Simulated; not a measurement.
Values are calculated unless marked as measured or tabulated.
Q: The mean radii <r> (bohr) of the occupied orbitals of an atom or ion are listed with their occupations. Level of theory: Dirac Kohn-Sham, BLYP, spin-unpolarised, spherical densities, point nucleus (a radial shooting solver on a logarithmic mesh with Libxc functionals).

| orbital | occ. | <r> |
|---|---|---|
| 1s1/2 | 2 | 0.009897 |
| 2s1/2 | 2 | 0.04070 |
| 2p1/2 | 2 | 0.03180 |
| 2p3/2 | 4 | 0.04509 |
| 3s1/2 | 2 | 0.1080 |
| 3p1/2 | 2 | 0.1002 |
| 3p3/2 | 4 | 0.1239 |
| 3d3/2 | 4 | 0.1056 |
| 3d5/2 | 6 | 0.1121 |
| 4s1/2 | 2 | 0.2320 |
| 4p1/2 | 2 | 0.2282 |
| 4p3/2 | 4 | 0.2716 |
| 4d3/2 | 4 | 0.2631 |
| 4d5/2 | 6 | 0.2746 |
| 4f5/2 | 6 | 0.2540 |
| 4f7/2 | 8 | 0.2594 |
| 5s1/2 | 2 | 0.4602 |
| 5p1/2 | 2 | 0.4694 |
| 5p3/2 | 4 | 0.5553 |
| 5d3/2 | 4 | 0.5889 |
| 5d5/2 | 6 | 0.6149 |
| 6s1/2 | 2 | 0.9498 |
| 6p1/2 | 2 | 1.022 |
| 5f5/2 | 6 | 0.7238 |
| 5f7/2 | 8 | 0.7416 |
| 6p3/2 | 4 | 1.267 |
| 7s1/2 | 1 | 2.571 |
| 6d3/2 | 4 | 1.766 |
| 6d5/2 | 6 | 1.954 |

Name the element and its charge. Open shells, if any, fill j = l - 1/2 first.

A: Z = 111, roentgenium, charge 0: Rg in [Rn] 5f14 6d10 7s1. The 1s radius gives Z: for a bare nucleus <r> = (2 gamma + 1)/(2Z) with gamma = sqrt(1 - (Z/c)^2), 0.009788 bohr for Z = 111, and screening makes it slightly larger (0.009897 here). The occupations add up to 111, and the charge is Z minus that.

Cost: the run behind this needed 0.27 s on one thread of Intel Xeon Platinum 8488C. The host was shared with other jobs.
